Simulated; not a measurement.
Breaking the Ga1–I4 bond in GaH2I (SMILES [GaH2][I]) (multiplicity 1 held, fragments rigid). Energies count from the point at 2.512 Å.
Geometry at that point (charge 0, multiplicity 1):
| atom | x (Å) | y (Å) | z (Å) |
|---|---|---|---|
| Ga | -0.8210 | -1.2760 | 0.2151 |
| H | -0.2706 | -2.2651 | 1.2873 |
| H | -2.0992 | -1.4179 | -0.6664 |
| I | 0.5249 | 0.8158 | -0.1375 |

Restricted levels (R-, RO-) in cc, def2 and unpolarised 6-31G sets keep to the state of the molecule at rest. Active spaces are followed from a long bond inwards. Levels need not reach the same state.

Frozen-core correlation. Filled d and f shells under p-block atoms count as core.

Codes used: unnamed code (Gaussian orbitals). Each number belongs to the level named beside it. In def2 rows elements past Kr take small-core potentials, without spin–orbit coupling.

R-PBE/def2-TZVPP gives 88.27 kcal/mol for the energy at R = 8.039 Å.

**Question.** Predict the shift from PBE, with its sign, for: R-r2SCAN/def2-TZVPP, R-B3LYP/def2-TZVPP, R-wB97X-V/def2-TZVPP, R-MP2/def2-TZVPP, R-CCSD(T)/def2-TZVPP, SC-NEVPT2 on CASSCF(6,4)/def2-TZVPP, FIC-MRCISD+Q on CASSCF(6,4)/def2-TZVPP.

**Answer.** R-r2SCAN/def2-TZVPP 8.11; R-B3LYP/def2-TZVPP 6.30; R-wB97X-V/def2-TZVPP 41.92; R-MP2/def2-TZVPP 18.58; R-CCSD(T)/def2-TZVPP -76.47; SC-NEVPT2 on CASSCF(6,4)/def2-TZVPP -4.29; FIC-MRCISD+Q on CASSCF(6,4)/def2-TZVPP -5.38 kcal/mol. 4 of 7 lie above PBE; the widest gap is to R-CCSD(T)/def2-TZVPP. With the bond stretched this far, coupled cluster on a closed-shell reference breaks down and falls far below the two multireference levels: the R-CCSD(T) value is a failure of the method, not the bond's true energy.

Doubts at one or more of the structures used: a restricted determinant that unrestricted orbitals would lower (R-PBE/def2-TZVPP, R-r2SCAN/def2-TZVPP, R-B3LYP/def2-TZVPP, R-wB97X-V/def2-TZVPP, R-MP2/def2-TZVPP, R-CCSD(T)/def2-TZVPP); other coupled-cluster roots lie near (R-CCSD(T)/def2-TZVPP); T1 above 0.05 (R-CCSD(T)/def2-TZVPP); active orbitals that take no part (SC-NEVPT2 on CASSCF(6,4)/def2-TZVPP, FIC-MRCISD+Q on CASSCF(6,4)/def2-TZVPP).

The program is an electronic-structure code.
